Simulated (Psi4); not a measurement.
Psi4 was given this input:
```
memory 2 GB

molecule {
0 2
  O    -1.82573338   -0.64971205    0.89879988
  C    -0.77375909   -0.31313800    0.37082882
  C     0.47307306   -0.99544363    0.42351030
  C     1.51669687   -0.29946568   -0.34396356
  C     0.93352357    1.09690470   -0.61562325
  C    -0.58130129    0.92105097   -0.50503971
  H     0.62167536   -1.93475276    0.92596102
  H     2.47468566   -0.27317861    0.18213016
  H     1.70193143   -0.83356765   -1.28581745
  H     1.28222283    1.78856572    0.15238514
  H     1.23813668    1.48806895   -1.58492652
  H    -1.03318178    0.71800635   -1.47861491
  H    -1.08900190    1.78510426   -0.07979190
}

set basis sto-3g
set reference uhf

energy('ccsd(t)')
print_variables()
```

Estimate the nuclear repulsion energy that Psi4 with CCSD(T)/STO-3G returns for this input.

226.7224 Eh

Give the total energy at the level CCSD(T)/STO-3G.

-265.2954 Eh

Give the MP2 correlation energy at the level CCSD(T)/STO-3G.

-0.2618 Eh

What is the computed SCF-reference <S^2> (CCSD(T)/STO-3G)?

1.039

Estimate the coupled-cluster correlation energy (without the perturbative part) that CCSD(T)/STO-3G returns for this input.

-0.3561 Eh

Predict the number of basis functions from CCSD(T)/STO-3G.

37

These values belong to the state on which the SCF converged, which isn't shown to be the lowest.
